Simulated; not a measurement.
Question: All-electron atom: Mt in [Rn] 5f14 6d7 7s1 7d1 (a chosen configuration; the ground configuration is not known). Method: non-relativistic Kohn-Sham, SOGGA, spin-polarised, spherical densities, point nucleus; open shells are filled with parallel spins first (spin-orbit coupling, left out, can overturn this in heavy ions); relativity is left out, which matters for an element this heavy; computed with a radial shooting solver on a logarithmic mesh with Libxc functionals. Some entries of the table are withheld. Estimate them.

orbital  occ.  eigenvalue (eV)  r(max) (bohr)
1s up       1        -142830.6       0.009208
1s down     1        -142830.6       0.009208
2s up       1        -25647.35        0.04959
2s down     1        -25647.24        0.04959
2p up       3        -24955.41        0.03830
2p down     3        -24955.31        0.03830
3s up       1        -6843.705         0.1326
3s down     1        -6843.653         0.1326
3p up       3        -6491.803         0.1238
3p down     3        -6491.754         0.1238
3d up       5        -5833.236        0.09582
3d down     5        -5833.162        0.09582
4s up       1        -1897.319         0.2831
4s down     1        -1897.242         0.2831
4p up       3        -1725.104         0.2786
4p down     3        -1725.022         0.2786
4d up       5        -1401.263         0.2644
4d down     5        -1401.167         0.2644
4f up       7        -945.2095         0.2173
4f down     7        -945.1190         0.2173
5s up       1        -450.6445         0.5571
5s down     1        -450.4737         0.5571
5p up       3        -376.4392         0.5665
5p down     3        -376.2670         0.5665
5d up       5        -242.0995         0.5870
5d down     5        -241.9078         0.5871
5f up       7         -72.7964         0.6346
5f down     7         -72.4654         0.6345
6s up       1              (1)          1.145
6s down     1              (2)          1.142
6p up       3         -48.8353            (3)
6p down     3         -47.2490            (4)
6d up       5         -13.9490          1.501
6d down     2         -11.9709          1.490
7s up       1              (5)          2.838
7s down     0              (6)          2.888
7d up       1          -0.7670          9.029

Answer: 
(1) 6s up eigenvalue (eV): -72.0555
(2) 6s down eigenvalue (eV): -70.6701
(3) 6p up r(max) (bohr): 1.225
(4) 6p down r(max) (bohr): 1.221
(5) 7s up eigenvalue (eV): -8.0818
(6) 7s down eigenvalue (eV): -6.3646

Time and hardware: the run behind this took 0.49 s (wall time) on one thread (processor not recorded).
